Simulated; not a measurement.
One geometry of C₁₂H₁₄Mn²⁺, that is [Mn(C5H4Me)2]+ with one electron fewer, several levels of theory.

```yaml
crystal:
  periodic: [false, false, false]
  atoms:
    - {symbol: Mn, position_ang: [0.003456, 0.000238, -0.000306]}
    - {symbol: C, position_ang: [0.137484, 1.231846, 1.829830]}
    - {symbol: C, position_ang: [0.306057, 2.711215, 1.944820]}
    - {symbol: C, position_ang: [-1.106622, 0.516802, 1.754807]}
    - {symbol: C, position_ang: [-0.831133, -0.895316, 1.688345]}
    - {symbol: C, position_ang: [0.601748, -1.059300, 1.692721]}
    - {symbol: C, position_ang: [1.188631, 0.254420, 1.761843]}
    - {symbol: H, position_ang: [1.258421, 3.059013, 1.501242]}
    - {symbol: H, position_ang: [0.327577, 2.983708, 3.022908]}
    - {symbol: H, position_ang: [-0.535038, 3.264701, 1.485477]}
    - {symbol: H, position_ang: [-2.103591, 0.977746, 1.742325]}
    - {symbol: H, position_ang: [-1.578019, -1.699098, 1.652534]}
    - {symbol: H, position_ang: [1.148007, -2.011029, 1.661499]}
    - {symbol: H, position_ang: [2.263966, 0.478414, 1.756543]}
    - {symbol: C, position_ang: [-0.140375, -1.231583, -1.829421]}
    - {symbol: C, position_ang: [-0.318652, -2.709913, -1.943163]}
    - {symbol: C, position_ang: [-1.185318, -0.247524, -1.762390]}
    - {symbol: C, position_ang: [-0.590447, 1.062369, -1.694336]}
    - {symbol: C, position_ang: [0.841422, 0.889798, -1.689604]}
    - {symbol: C, position_ang: [1.108246, -0.524267, -1.754925]}
    - {symbol: H, position_ang: [0.526770, -3.268180, -1.497861]}
    - {symbol: H, position_ang: [-0.359533, -2.981105, -3.021009]}
    - {symbol: H, position_ang: [-1.265620, -3.053268, -1.484716]}
    - {symbol: H, position_ang: [-2.262042, -0.464779, -1.756126]}
    - {symbol: H, position_ang: [-1.130889, 2.017435, -1.663294]}
    - {symbol: H, position_ang: [1.593165, 1.689072, -1.654980]}
    - {symbol: H, position_ang: [2.102318, -0.991405, -1.742795]}
basis:
  gaussian: {orbitals: def2-TZVP, fitting: {mean_field: def2-universal-jkfit}}
total_charge: 2
magnetization: {spin_polarized: true, initial_magnetization: 3}
hamiltonian: {xc: pbe0, dispersion: d4}
scf: {omitted_lower_state_checks: [starts]}
output: {orbitals: {seedname: orbitals}}
```

The file start.molden holds the orbitals of an earlier run on this structure, at another level or in another basis.

```sh
$ dft run in.yaml --threads 2 --pin off --events-out ev --progress --plain --max-ram 32768MiB --backend cuda --devices 0, --max-vram 18GiB
```

Shortened log:

```
Functional definition: PBE0
1416 factors; integrals over basis functions are off by at most 3.5e-1 eV
mean field evaluation 1: about -43891.7941 eV, gradient 1.4e2 eV
mean field evaluation 2: about -43502.7677 eV, gradient 3.0e2 eV
mean field evaluation 4: about -43906.7292 eV, gradient 1.3e2 eV
mean field evaluation 8: about -43955.3577 eV, gradient 2.6e1 eV
mean field evaluation 16: about -43958.8801 eV, gradient 2.6e0 eV
mean field -43959.46629723 eV, -1615.4805896268 hartree, gradient 1.5e-5 eV, S^2 3.985179; 0 other end points of the search recorded, 0 dependent functions left out
reference -43959.46634184 eV, -1615.4805912660 hartree; 56, 53 occupied and 445, 448 virtual orbitals, 1416 factors
Total energy: -43960.14970875 eV, -1615.5057045369 hartree
Checks for a lower state left out: starts
```

Hardware: 2 threads of AMD EPYC 7R13 on a shared host and a share (18 GiB) of an NVIDIA H100 80GB HBM3. Wall time 12 s, peak host memory 1.1 GiB.

As the first input, with `gaussian: {orbitals: def2-TZVP, fitting: {mean_field: def2-universal-jkfit}, initial_orbitals: start.molden}`, `hamiltonian: {xc: pbe, dispersion: d4}` (abridged; 8 s):

```
Functional definition: PBE
mean field -43958.08687423 eV, -1615.4298967664 hartree, gradient 1.3e-5 eV, S^2 3.840796
Total energy: -43958.87572242 eV, -1615.4588864028 hartree
Checks for a lower state left out: starts
```

First input, but with `gaussian: {orbitals: def2-TZVP, fitting: {mean_field: def2-universal-jkfit}, initial_orbitals: start.molden}`, `hamiltonian: {xc: r2scan, dispersion: d4}` (abridged; 7.5 s):

```
Functional definition: r2SCAN
mean field -43973.29939886 eV, -1615.9889467352 hartree, gradient 6.3e-5 eV, S^2 3.915818
Total energy: -43973.52162199 eV, -1615.9971132845 hartree
Checks for a lower state left out: starts
```

Geometry: PBE-D4/def2-SVP, that of the charge +1 triplet.

Single mean-field runs in def2-TZVP are fitted with def2-universal-jkfit. At PBE0-D4/def2-TZVP, r2SCAN-D4/def2-TZVP the charge 2 quartet is spin-contaminated (final ⟨S²⟩ up to 3.99, 3.75 for a pure state).
